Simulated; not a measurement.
O V, configuration 2s2 3d2 (not the ground configuration). All-electron calculation, scalar-relativistic Kohn-Sham, PBE, spin-polarised, spherical densities, finite nucleus; open shells are filled with parallel spins first; Fermi nuclear charge, rms radius 2.6991 fm. Program: a radial shooting solver on a logarithmic mesh with Libxc functionals.

Normalised radial functions P(r) = r R(r), r in bohr:

```
   r/bohr * 2s up, o 2s down (the largest magnitude, 1.21, reaches the edge; | marks zero, & curves that meet)
 0.007019                             | &
 0.008711                             |  &
  0.01081                             |  &
  0.01342                             |   &
  0.01665                             |    &
  0.02067                             |     &
  0.02565                             |      &
  0.03184                             |       &
  0.03951                             |         &
  0.04943                             |          &
  0.06135                             |           &
  0.07614                             |            &
   0.0945                             |             &
   0.1173                             |            &
   0.1456                             |          &
   0.1807                             |       &
   0.2242                             |  &
   0.2783                         &   |
   0.3482                 o*          |
   0.4321          &                  |
   0.5363    &                        |
   0.6656  &                          |
    0.826    &                        |
    1.025         *o                  |
    1.272                &            |
    1.579                      &      |
     1.96                          &  |
    2.452                            &|
    3.043                             &
    3.777                             &
    4.687                             &
    5.818                             &
```

2s up: eigenvalue -143.25 eV, 1 radial node at r = 0.249 bohr, <r> = 0.788 bohr, 90 % of the charge inside 1.21 bohr. 2s down: eigenvalue -141.20 eV, 1 radial node at r = 0.249 bohr, <r> = 0.781 bohr, 90 % of the charge inside 1.20 bohr.

Timing: the calculation behind this took 0.33 s (wall time) on one thread (processor not recorded).
